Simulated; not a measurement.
Results of a calculation; reference values are marked as such.
Rf5+, 99 electrons, occupied as [Rn] 5f13 (the NIST ground configuration).

Level of theory: scalar-relativistic Kohn-Sham, BLYP, spin-polarised, spherical densities, finite nucleus; open shells are filled with parallel spins first (spin-orbit coupling, left out, can overturn this in heavy ions); Fermi nuclear charge, rms radius 5.95 fm (estimated from 0.836 A^(1/3) + 0.57 fm) (a radial shooting solver on a logarithmic mesh with Libxc functionals).

Energy parts (Ry):
| part | energy |
|---|---|
| total | -76914.3425 |
| kinetic | 96201.7384 |
| electron-nucleus | -199554.7942 |
| Hartree | 27622.7201 |
| exchange-correlation | -1184.0068 |

Orbitals (lengths in bohr, moments of r in powers of bohr; <r^-3> diverges for s and p1/2; r(90%) holds 90 % of the orbital's charge):
orbital  occ.  eigenvalue (Ry)  r(90%)  <r^-3>       <r^4>
1s down     1        -11591.95  0.0211       -   9.864e-08
1s up       1        -11591.95  0.0211       -   9.864e-08
2s up       1        -2281.518  0.0742       -  0.00001262
2s down     1        -2281.517  0.0742       -  0.00001262
2p up       3        -1798.851  0.0751   81680  0.00001337
2p down     3        -1798.850  0.0751   81680  0.00001337
3s up       1        -601.1238   0.180       -   0.0004447
3s down     1        -601.1101   0.180       -   0.0004447
3p up       3        -470.6874   0.194   20820   0.0005947
3p down     3        -470.6725   0.194   20820   0.0005947
3d up       5        -378.5175   0.183    2028   0.0004696
3d down     5        -378.5056   0.183    2028   0.0004696
4s up       1        -166.9857   0.374       -    0.008482
4s down     1        -166.9770   0.374       -    0.008483
4p up       3        -124.6155   0.414    5832     0.01275
4p down     3        -124.6084   0.414    5832     0.01274
4d up       5        -89.48920   0.437   529.9     0.01556
4d down     5        -89.48109   0.437   529.9     0.01556
4f up       7        -54.90107   0.436   123.3     0.01511
4f down     7        -54.88808   0.436   123.3     0.01511
5s up       1        -42.89001   0.739       -      0.1321
5s down     1        -42.85145   0.739       -      0.1319
5p up       3        -29.11335   0.850    1562      0.2297
5p down     3        -29.06536   0.849    1564      0.2295
5d up       5        -16.81625   0.993   121.2      0.4240
5d down     5        -16.76353   0.993   121.3      0.4241
6s up       1         -9.84536    1.58       -       2.776
6s down     1         -9.80615    1.59       -       2.791
6p up       3         -6.45029    1.98   270.8       6.661
6p down     3         -6.42386    1.98   269.0       6.716
5f up       7         -5.54788    1.40   17.25       1.706
5f down     6         -5.49844    1.41   17.21       1.729

The highest occupied level is 5f down at -74.810 eV. For comparison, the ionisation energy in NIST's Atomic Spectra Database is 77 eV (theoretical). In exact Kohn-Sham theory the highest level is minus the ionisation energy, but local and semilocal functionals leave it too shallow, through self-interaction and a potential that decays too fast; potentials with the right tail come closer. Summed over all electrons, <r^2> = 40.10 bohr^2, which gives a Langevin (diamagnetic) susceptibility term of -31.8 x 10^-6 cm^3/mol. The spin density at the nucleus is -5.38 e/bohr^3 (1s 0.01, 2s -1.30, 3s -8.80, 4s 8.19, 5s -24.90, 6s 21.43).

The calculation behind this needed 0.46 s of wall time on one thread (processor not recorded).
